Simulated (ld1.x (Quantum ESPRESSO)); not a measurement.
**Pseudopotential generation for Ru (Z = 44): ultrasoft, LDA (PZ), non-relativistic.**

Input for ld1.x (Quantum ESPRESSO) 7.5:

```
&input
   title='Ru', zed=44., rel=0, dft='PZ', iswitch=3,
   config='[Kr] 4d7 5s0.5 5p0',
   nld=3, rlderiv=2.35, eminld=-8.0, emaxld=5.0, deld=0.04
 /
 &inputp
   pseudotype=3, tm=.true., lloc=-1, rcloc=1.50,
   nlcc=.true., rcore=1.25,
   file_pseudopw='Ru.UPF', file_wfcaegen='ae.wfc', file_wfcncgen='nc.wfc', file_beta='beta', file_chi='chi', file_wfcusgen='us.wfc'
 /
6
4S  1  0   2.00   0.00  2.00  2.15  0.0
5S  2  0   0.50   0.00  2.00  2.15  0.0
4P  2  1   6.00   0.00  1.50  1.90  0.0
5P  3  1   0.00   0.00  1.50  1.90  0.0
4D  3  2   7.00   0.00  1.80  1.95  0.0
4D  3  2   0.00   2.45  1.80  1.95  0.0
 &test
   configts(1)='4s2 4p6 4d7 5s0.5 5p0'
 /
```

Command:

```bash
ld1.x < Ru.in > Ru.out
```

The program printed (shortened: banner, matrices, multipoles, cross overlaps and the repeated all-electron block are left out):

```
Program LD1 v.7.5
     --------------------------- All-electron run ----------------------------

     Ru

     atomic number is 44.00
     dft =PZ   lsd =0 sic =0 latt =0  beta=0.20 tr2=1.0E-14
     Exchange-correlation= PZ
                           (   1   1   0   0   0   0   0)
     mesh =1233 r(mesh) = 101.06970 a.u. xmin = -7.00 dx = 0.01250
     1 Ry =  13.60569312 eV

     n l     nl                  e(Ry)          e(Ha)          e(eV)
     1 0     1S 1( 2.00)     -1566.0962      -783.0481    -21307.8238
     2 0     2S 1( 2.00)      -221.3270      -110.6635     -3011.3074
     2 1     2P 1( 6.00)      -204.9225      -102.4613     -2788.1132
     3 0     3S 1( 2.00)       -38.9886       -19.4943      -530.4670
     3 1     3P 1( 6.00)       -32.5456       -16.2728      -442.8061
     4 0     4S 1( 2.00)        -5.5139        -2.7570       -75.0209
     4 1     4P 1( 6.00)        -3.5931        -1.7966       -48.8869
     3 2     3D 1(10.00)       -20.6463       -10.3232      -280.9072
     4 2     4D 1( 7.00)        -0.6767        -0.3383        -9.2064
     5 0     5S 1( 0.50)        -0.5231        -0.2615        -7.1170
     5 1     5P 1( 0.00)        -0.2553        -0.1277        -3.4742

     final scf error:  2.4E-15 reached in  29 iterations

     Etot =   -8877.716734 Ry,   -4438.858367 Ha, -120787.489517 eV

     Ekin =    8871.886780 Ry,    4435.943390 Ha,  120708.168950 eV
     Encl =  -21135.173161 Ry,  -10567.586580 Ha, -287558.680124 eV
     Eh   =    3638.354994 Ry,    1819.177497 Ha,   49502.341517 eV
     Exc  =    -252.785347 Ry,    -126.392674 Ha,   -3439.319861 eV

     normalization and overlap integrals

     s(1S/1S) =  1.000000  <r> =   0.0347  <r2> =    0.0016  r(max) =   0.0230
     s(2S/2S) =  1.000000  <r> =   0.1510  <r2> =    0.0268  r(max) =   0.1276
     s(2P/2P) =  1.000000  <r> =   0.1292  <r2> =    0.0203  r(max) =   0.1006
     s(3S/3S) =  1.000000  <r> =   0.4157  <r2> =    0.1976  r(max) =   0.3737
     s(3P/3P) =  1.000000  <r> =   0.4089  <r2> =    0.1942  r(max) =   0.3600
     s(4S/4S) =  1.000000  <r> =   1.0475  <r2> =    1.2454  r(max) =   0.9425
     s(4P/4P) =  1.000000  <r> =   1.1404  <r2> =    1.4942  r(max) =   0.9909
     s(3D/3D) =  1.000000  <r> =   0.3839  <r2> =    0.1763  r(max) =   0.3022
     s(4D/4D) =  1.000000  <r> =   1.6553  <r2> =    3.3923  r(max) =   1.2102
     s(5S/5S) =  1.000000  <r> =   3.2753  <r2> =   12.2542  r(max) =   2.7616
     s(5P/5P) =  1.000000  <r> =   4.3283  <r2> =   21.6719  r(max) =   3.5460

     ------------------------ End of All-electron run ------------------------

     --------------------- Generating US pseudopotential ---------------------

      Generating local potential from pseudized AE potential:
      Matching radius rcloc =   1.5000

      Local pseudo, rcloc= 1.516 Estimated cut-off energy=    10.84 Ry

      Computing core charge for nlcc:

       r > 1.26 : true rho core
       r < 1.26 : rho core = a sin(br)/r    a=   0.18  b=   2.30

      Integrated core pseudo-charge :   0.11

      Wfc   4S  rcut= 1.995  Using Troullier-Martins method
      Wfc-us  4S rcutus= 2.151  Estimated cut-off energy=    12.57 Ry

      Wfc   5S  rcut= 1.995  Using Troullier-Martins method
      Wfc-us  5S rcutus= 2.151  Estimated cut-off energy=    25.67 Ry

      Wfc   4P  rcut= 1.516  Using Troullier-Martins method
      Wfc-us  4P rcutus= 1.898  Estimated cut-off energy=    23.82 Ry

      Wfc   5P  rcut= 1.516  Using Troullier-Martins method
      Wfc-us  5P rcutus= 1.898  Estimated cut-off energy=    44.42 Ry

      Wfc   4D  rcut= 1.805  Using Troullier-Martins method
      Wfc-us  4D rcutus= 1.946  Estimated cut-off energy=    30.58 Ry

      Wfc   4D  rcut= 1.805  Using Troullier-Martins method
      Wfc-us  4D rcutus= 1.946  Estimated cut-off energy=    55.69 Ry

     ------------------- End of pseudopotential generation -------------------

     Computing logarithmic derivative in   2.36217
     Computing logarithmic derivative in   2.36217
     Computing the partial wave expansion
     R is outside the sphere for l=    0 j= 0.00
     R is outside the sphere for l=    0 j= 0.00
     R is outside the sphere for l=    1 j= 0.00
     R is outside the sphere for l=    1 j= 0.00
     R is outside the sphere for l=    2 j= 0.00
     R is outside the sphere for l=    2 j= 0.00

     ---------------------- Testing the pseudopotential ----------------------

     Ru

     atomic number is 44.00   valence charge is 16.00
     dft =PZ   lsd =0 sic =0 latt =0  beta=0.20 tr2=1.0E-14
     mesh =1233 r(mesh) = 101.06970 xmin = -7.00 dx = 0.01250

     n l     nl             e AE (Ry)        e PS (Ry)    De AE-PS (Ry)
     1 0     4S   1( 2.00)       -5.51393       -5.55686        0.04292  !
     2 1     4P   1( 6.00)       -3.59312       -3.63556        0.04244  !
     3 2     4D   1( 7.00)       -0.67666       -0.71572        0.03906  !
     2 0     5S   1( 0.50)       -0.52309       -0.39919       -0.12390  !
     3 1     5P   1( 0.00)       -0.25535       -0.23833       -0.01702  !

     eps = 7.8E-15  iter = 14

     Etot =   -8877.716734 Ry,   -4438.858367 Ha, -120787.489517 eV
     Etotps =  -188.263566 Ry,     -94.131783 Ha,   -2561.456308 eV

     Ekin =      44.396706 Ry,      22.198353 Ha,     604.047963 eV
     Encl =    -398.377198 Ry,    -199.188599 Ha,   -5420.197903 eV
     Ehrt =     155.957059 Ry,      77.978530 Ha,    2121.903886 eV
     Ecxc =     -19.411804 Ry,      -9.705902 Ha,    -264.111054 eV
     (Ecc =      -0.048020 Ry,      -0.024010 Ha,      -0.653351 eV)
     Epseu=      29.171671 Ry,      14.585835 Ha,     396.900800 eV

     ---------------------- End of pseudopotential test ----------------------
```

The ghost test of this file was not conclusive. Its overlap operator is not positive definite in a basis up to 400 Ry (lowest eigenvalue s -0.13, p -0.17, d -330.47), so the file is unfit for use: the generalised eigenproblem breaks down once the basis is large enough, and its test numbers describe a broken file. The potential misses its own reference levels by up to 1.7 eV, so it is not fit for use.

Generation and configuration tests took about 2.6 s on one core of a shared server CPU.

Transferability test of the new file with ld1.x, input:

```
&input
   title='Ru', zed=44., rel=0, dft='PZ', iswitch=2,
   config='[Kr] 4d7 5s0.5 5p0'
 /
 &test
   file_pseudo='Ru.UPF', nconf=10,
   configts(1)='4s2 4p6 4d7 5s0.5 5p0',
   configts(2)='4s2 4p6 4d7 5s1 5p0',
   configts(3)='4s2 4p6 4d7 5s0 5p0',
   configts(4)='4s2 4p6 4d6 5s0 5p0',
   configts(5)='4s2 4p6 4d4 5s0 5p0',
   configts(6)='4s2 4p6 4d6 5s1 5p1',
   configts(7)='4s1 4p6 4d7 5s1 5p0',
   configts(8)='4s2 4p6 4d7.5 5s0.5 5p0',
   configts(9)='4s2 4p6 4d7 5s0.5 5p0', lsdts(9)=1,
   configts(10)='4s2 4p6 4d7 5s1 5p0', lsdts(10)=1
 /
```

```bash
ld1.x < Ru.test.in > Ru.test.out
```

Pseudopotential blocks of its output, shortened (energy terms left out; the distinct warnings before each block abridged to one line each):

```
     ---------------------- Testing the pseudopotential ----------------------

     n l     nl             e AE (Ry)        e PS (Ry)    De AE-PS (Ry)
     1 0     4S   1( 2.00)       -5.51393       -5.55686        0.04292  !
     2 1     4P   1( 6.00)       -3.59312       -3.63556        0.04244  !
     3 2     4D   1( 7.00)       -0.67666       -0.71572        0.03906  !
     2 0     5S   1( 0.50)       -0.52309       -0.39919       -0.12390  !
     3 1     5P   1( 0.00)       -0.25535       -0.23833       -0.01702  !

     eps = 7.8E-15  iter = 14

     Etot =   -8877.716734 Ry,   -4438.858367 Ha, -120787.489517 eV
     Etotps =  -188.263566 Ry,     -94.131783 Ha,   -2561.456308 eV

     ---------------------- End of pseudopotential test ----------------------

          Warning: n=1, l=0 expected 0 nodes, found 1
     ---------------------- Testing the pseudopotential ----------------------

     n l     nl             e AE (Ry)        e PS (Ry)    De AE-PS (Ry)
     1 0     4S   1( 2.00)       -5.25645       -5.33992        0.08347  !
     2 1     4P   1( 6.00)       -3.33480       -3.41708        0.08227  !
     3 2     4D   1( 7.00)       -0.42068       -0.49669        0.07602  !
     2 0     5S   1( 1.00)       -0.30629       -0.22524       -0.08105  !
     3 1     5P   1( 0.00)       -0.07642       -0.08620        0.00978  !

     eps = 8.4E-15  iter = 13

     Etot =   -8877.923405 Ry,   -4438.961703 Ha, -120790.301420 eV
     Etotps =  -188.419182 Ry,     -94.209591 Ha,   -2563.573563 eV
     dEtot_ae =      -0.206671 Ry
     dEtot_ps =      -0.155615 Ry,   Delta E=      -0.051056 Ry

     ---------------------- End of pseudopotential test ----------------------

          ---------------------- Testing the pseudopotential ----------------------

     n l     nl             e AE (Ry)        e PS (Ry)    De AE-PS (Ry)
     1 0     4S   1( 2.00)       -5.79468       -5.79289       -0.00179
     2 1     4P   1( 6.00)       -3.87467       -3.87369       -0.00098
     3 2     4D   1( 7.00)       -0.95403       -0.95392       -0.00011
     2 0     5S   1( 0.00)       -0.75209       -0.57608       -0.17601  !
     3 1     5P   1( 0.00)       -0.44889       -0.39282       -0.05607  !

     eps = 4.5E-15  iter = 16

     Etot =   -8877.398257 Ry,   -4438.699129 Ha, -120783.156417 eV
     Etotps =  -188.019293 Ry,     -94.009646 Ha,   -2558.132797 eV
     dEtot_ae =       0.318477 Ry
     dEtot_ps =       0.244274 Ry,   Delta E=       0.074203 Ry

     ---------------------- End of pseudopotential test ----------------------

          ---------------------- Testing the pseudopotential ----------------------

     n l     nl             e AE (Ry)        e PS (Ry)    De AE-PS (Ry)
     1 0     4S   1( 2.00)       -6.73502       -6.80138        0.06636  !
     2 1     4P   1( 6.00)       -4.80384       -4.85703        0.05319  !
     3 2     4D   1( 6.00)       -1.81505       -1.84615        0.03110  !
     2 0     5S   1( 0.00)       -1.37099       -1.10936       -0.26163  !
     3 1     5P   1( 0.00)       -0.98477       -0.90059       -0.08417  !

     eps = 6.4E-15  iter = 12

     Etot =   -8876.024831 Ry,   -4438.012415 Ha, -120764.469996 eV
     Etotps =  -186.631825 Ry,     -93.315912 Ha,   -2539.255333 eV
     dEtot_ae =       1.691904 Ry
     dEtot_ps =       1.631742 Ry,   Delta E=       0.060162 Ry

     ---------------------- End of pseudopotential test ----------------------

          Warning: n=2, l=1 expected 0 nodes, found 1
     Warning: n=3, l=1 expected 1 nodes, found 2
     ---------------------- Testing the pseudopotential ----------------------

     n l     nl             e AE (Ry)        e PS (Ry)    De AE-PS (Ry)
     1 0     4S   1( 2.00)       -8.98109       -9.21957        0.23848  !
     2 1     4P   1( 6.00)       -7.01339       -7.20257        0.18918  !
     3 2     4D   1( 4.00)       -3.86874       -3.97039        0.10165  !
     2 0     5S   1( 0.00)       -2.83380       -2.39854       -0.43526  !
     3 1     5P   1( 0.00)       -2.30702       -2.30702        0.00000

     eps = 9.6E-15  iter = 15

     Etot =   -8870.405040 Ry,   -4435.202520 Ha, -120688.008851 eV
     Etotps =  -180.873173 Ry,     -90.436586 Ha,   -2460.904881 eV
     dEtot_ae =       7.311694 Ry
     dEtot_ps =       7.390394 Ry,   Delta E=      -0.078699 Ry

     ---------------------- End of pseudopotential test ----------------------

          ---------------------- Testing the pseudopotential ----------------------

     n l     nl             e AE (Ry)        e PS (Ry)    De AE-PS (Ry)
     1 0     4S   1( 2.00)       -5.62087       -5.65800        0.03713  !
     2 1     4P   1( 6.00)       -3.68965       -3.75499        0.06534  !
     3 2     4D   1( 6.00)       -0.71906       -0.79425        0.07518  !
     2 0     5S   1( 1.00)       -0.44351       -0.32394       -0.11957  !
     3 1     5P   1( 1.00)       -0.16610       -0.16680        0.00070

     eps = 9.4E-15  iter = 37

     Etot =   -8877.477455 Ry,   -4438.738728 Ha, -120784.233965 eV
     Etotps =  -187.888860 Ry,     -93.944430 Ha,   -2556.358174 eV
     dEtot_ae =       0.239279 Ry
     dEtot_ps =       0.374706 Ry,   Delta E=      -0.135427 Ry

     ---------------------- End of pseudopotential test ----------------------

          ---------------------- Testing the pseudopotential ----------------------

     n l     nl             e AE (Ry)        e PS (Ry)    De AE-PS (Ry)
     1 0     4S   1( 1.00)       -6.21805       -6.52034        0.30229  !
     2 1     4P   1( 6.00)       -4.27387       -4.51157        0.23770  !
     3 2     4D   1( 7.00)       -1.25731       -1.41569        0.15838  !
     2 0     5S   1( 1.00)       -0.86523       -0.70161       -0.16362  !
     3 1     5P   1( 0.00)       -0.53276       -0.53276        0.00000

     eps = 5.4E-15  iter = 21

     Etot =   -8872.203046 Ry,   -4436.101523 Ha, -120712.471969 eV
     Etotps =  -182.511444 Ry,     -91.255722 Ha,   -2483.194702 eV
     dEtot_ae =       5.513688 Ry
     dEtot_ps =       5.752122 Ry,   Delta E=      -0.238434 Ry

     ---------------------- End of pseudopotential test ----------------------

          ---------------------- Testing the pseudopotential ----------------------

     n l     nl             e AE (Ry)        e PS (Ry)    De AE-PS (Ry)
     1 0     4S   1( 2.00)       -5.14079       -5.16137        0.02058  !
     2 1     4P   1( 6.00)       -3.22293       -3.24785        0.02492  !
     3 2     4D   1( 7.50)       -0.33216       -0.36228        0.03012  !
     2 0     5S   1( 0.50)       -0.27147       -0.18477       -0.08670  !
     3 1     5P   1( 0.00)       -0.05718       -0.05837        0.00119

     eps = 1.7E-15  iter = 12

     Etot =   -8877.966878 Ry,   -4438.983439 Ha, -120790.892896 eV
     Etotps =  -188.530714 Ry,     -94.265357 Ha,   -2565.091035 eV
     dEtot_ae =      -0.250144 Ry
     dEtot_ps =      -0.267147 Ry,   Delta E=       0.017004 Ry

     ---------------------- End of pseudopotential test ----------------------

          ---------------------- Testing the pseudopotential ----------------------

     n l     nl             e AE (Ry)        e PS (Ry)    De AE-PS (Ry)
     1 0     4S   1( 1.00)       -5.56285       -5.60683        0.04398  !
     2 1     4P   1( 3.00)       -3.64393       -3.69188        0.04796  !
     3 2     4D   1( 5.00)       -0.72688       -0.76814        0.04126  !
     2 0     5S   1( 0.50)       -0.55115       -0.41963       -0.13151  !
     3 1     5P   1( 0.00)       -0.27267       -0.25289       -0.01977  !
     1 0     4S   2( 1.00)       -5.43439       -5.47202        0.03763  !
     2 1     4P   2( 3.00)       -3.51178       -3.54472        0.03294  !
     3 2     4D   2( 2.00)       -0.59837       -0.63304        0.03467  !
     2 0     5S   2( 0.00)       -0.47752       -0.36358       -0.11394  !
     3 1     5P   2( 0.00)       -0.22564       -0.21101       -0.01462  !

     eps = 5.4E-15  iter = 12

     Etot =   -8877.821559 Ry,   -4438.910779 Ha, -120788.915729 eV
     Etotps =  -188.371136 Ry,     -94.185568 Ha,   -2562.919873 eV
     dEtot_ae =      -0.104825 Ry
     dEtot_ps =      -0.107570 Ry,   Delta E=       0.002745 Ry

     ---------------------- End of pseudopotential test ----------------------

          ---------------------- Testing the pseudopotential ----------------------

     n l     nl             e AE (Ry)        e PS (Ry)    De AE-PS (Ry)
     1 0     4S   1( 1.00)       -5.30089       -5.38491        0.08402  !
     2 1     4P   1( 3.00)       -3.38125       -3.46854        0.08728  !
     3 2     4D   1( 5.00)       -0.46814       -0.54519        0.07705  !
     2 0     5S   1( 1.00)       -0.33567       -0.24672       -0.08895  !
     3 1     5P   1( 0.00)       -0.09243       -0.10030        0.00787  !
     1 0     4S   2( 1.00)       -5.17263       -5.25088        0.07825  !
     2 1     4P   2( 3.00)       -3.24889       -3.32170        0.07280  !
     3 2     4D   2( 2.00)       -0.33547       -0.40789        0.07242  !
     2 0     5S   2( 0.00)       -0.25055       -0.17920       -0.07135  !
     3 1     5P   2( 0.00)       -0.04386       -0.05290        0.00904  !

     eps = 7.0E-16  iter = 14

     Etot =   -8878.042737 Ry,   -4439.021369 Ha, -120791.925014 eV
     Etotps =  -188.537396 Ry,     -94.268698 Ha,   -2565.181951 eV
     dEtot_ae =      -0.326003 Ry
     dEtot_ps =      -0.273830 Ry,   Delta E=      -0.052173 Ry

     ---------------------- End of pseudopotential test ----------------------
```
